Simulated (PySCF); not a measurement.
Computed with PBE0-D3(BJ)/def2-TZVP (PySCF 2.14.0). Isolated molecules, 0 K electronic values unless said otherwise. 

Reference species (SMILES): `[SiH](/[SiH3])=[SiH]/C` (neutral, multiplicity 1).

```json
{
 "dipole_moment": "1.40 D",
 "HOMO": "-5.75 eV",
 "LUMO": "-1.67 eV"
}
```

Changed species: `C[Si](=[SiH2])[SiH3]`.

Q: Predict the effect on the dipole moment, HOMO and LUMO.

A: the dipole moment falls by 0.14 D, to 1.26 D; the HOMO goes up by 0.03 eV, to -5.72 eV; the LUMO increases by 0.09 eV, to -1.58 eV.
